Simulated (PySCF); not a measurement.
This PySCF input asks for the NMR shieldings of SMILES C[C@H](C(=O)C[SiH3])C(Cl)(Cl)Cl, C5H9Cl3OSi; the geometry comes from GFN2-xTB.

```python
import basis_set_exchange as bse
import numpy as np
from pyscf import gto, dft
from pyscf.prop import nmr

atoms = """
C    -1.239199   -0.931872    0.766127
C    -1.011292    0.140634   -0.300928
C     0.390598    0.748045   -0.102499
O     0.588085    1.648327    0.673416
C     1.480687    0.103266   -0.873280
Si    2.602941   -0.906655    0.319197
C    -2.083555    1.222974   -0.248250
Cl   -2.261306    1.948603    1.350196
Cl   -1.688535    2.506915   -1.422413
Cl   -3.660246    0.531520   -0.722526
H    -0.539178   -1.749419    0.618815
H    -1.088918   -0.514355    1.758256
H    -2.252420   -1.320097    0.696132
H    -1.075735   -0.313079   -1.294356
H     2.112150    0.887028   -1.289186
H     1.109063   -0.516625   -1.684424
H     1.898310   -2.138669    0.685477
H     2.895236   -0.099430    1.495274
H     3.813512   -1.237863   -0.432491
"""
names = dict.fromkeys(["C", "O", "Si", "Cl", "H"], "pcSseg-1")
basis = {el: gto.basis.parse(bse.get_basis(n, elements=[el], fmt="nwchem")) for el, n in names.items()}
mol = gto.M(atom=atoms, basis=basis, charge=0, verbose=0)
mf = dft.RKS(mol, xc="PBE0")
mf.grids.level = 2
mf.grids.alignment = dft.numint.BLKSIZE   # the property module wants whole blocks of grid points
mf.conv_tol = 1e-9
mf.kernel()

calc = nmr.RKS(mf)   # GIAO
C = mf.mo_coeff
Co = C[:, mf.mo_occ > 0]
resp = mf.gen_response(singlet=True, hermi=2)
def vind(x):   # induced exchange potential for any number of trial vectors
    d = np.einsum("pi,xij,qj->xpq", C, 2 * x.reshape(-1, C.shape[1], Co.shape[1]), Co, optimize=True)
    return np.einsum("xpq,pi,qj->xij", resp(d - d.transpose(0, 2, 1)), C, Co, optimize=True).ravel()
mo1, _ = nmr.rhf.solve_mo1(calc, with_cphf=vind)
sigma = calc.kernel(mo1)
for i, s in enumerate(sigma):   # ppm
    w = np.linalg.eigvalsh((s + s.T) / 2)
    print("%2d %-2s iso %8.1f  s11 %8.1f  s22 %8.1f  s33 %8.1f" % (i, mol.atom_pure_symbol(i), w.mean(), *w))
```

Q: What are the results?

A: 
```
 0 C  iso    167.9  s11    159.0  s22    159.9  s33    184.7
 1 C  iso    117.6  s11     99.7  s22    107.8  s33    145.3
 2 C  iso    -25.6  s11   -115.2  s22    -57.6  s33     96.1
 3 O  iso   -313.4  s11   -896.9  s22   -416.2  s33    373.0
 4 C  iso    155.6  s11    131.6  s22    139.7  s33    195.6
 5 Si iso    410.0  s11    369.6  s22    405.0  s33    455.3
 6 C  iso     62.1  s11     49.6  s22     65.8  s33     70.8
 7 Cl iso    516.5  s11    193.7  s22    446.8  s33    909.0
 8 Cl iso    468.0  s11    146.4  s22    307.6  s33    950.0
 9 Cl iso    476.3  s11    120.1  s22    343.3  s33    965.5
10 H  iso     30.3  s11     25.2  s22     28.9  s33     36.7
11 H  iso     30.2  s11     26.3  s22     30.0  s33     34.3
12 H  iso     29.9  s11     24.6  s22     30.1  s33     35.1
13 H  iso     28.3  s11     24.2  s22     28.0  s33     32.7
14 H  iso     29.3  s11     25.5  s22     28.0  s33     34.3
15 H  iso     29.5  s11     25.9  s22     30.9  s33     31.7
16 H  iso     27.6  s11     23.7  s22     27.8  s33     31.5
17 H  iso     27.6  s11     24.1  s22     26.6  s33     32.1
18 H  iso     27.6  s11     24.4  s22     24.9  s33     33.5
```

These numbers come from an equivalent density-fitted implementation of the same equations, which agrees with the script to about 0.01 ppm for H and up to a few tenths of a ppm for heavy atoms, so last digits may differ.

Q: Turn these shieldings into chemical shifts. Referencing at the same level of theory: ¹³C (186.93 ppm) and ²⁹Si (349.16 ppm) and ¹H (31.72 ppm) vs TMS; ¹⁷O (336.08 ppm) vs H2O; ³⁵Cl (949.78 ppm) vs HCl.

A: Averaging equivalent atoms: C 2: 212.5; C 6: 124.9; C 1: 69.3; C 4: 31.3; C 0: 19.1; O 3: 649.4; Si 5: -60.8; Cl 7/8/9: 463; H 16/17/18: 4.10; H 13: 3.40; H 14: 2.45; H 15: 2.22; H 10/11/12: 1.60 ppm. Unscaled 17O shifts of doubly bonded oxygen tend to come out too high, by tens of ppm or more. Experimental scales use liquid or dissolved standards, which lie at an offset from isolated H2O (liquid H2O: subtract about 36 ppm).

Size and cost of the density-fitted run: 243 basis functions, 3.6 min wall time on 1 thread of an Intel Xeon, shared host; peak memory 1.1 GiB.
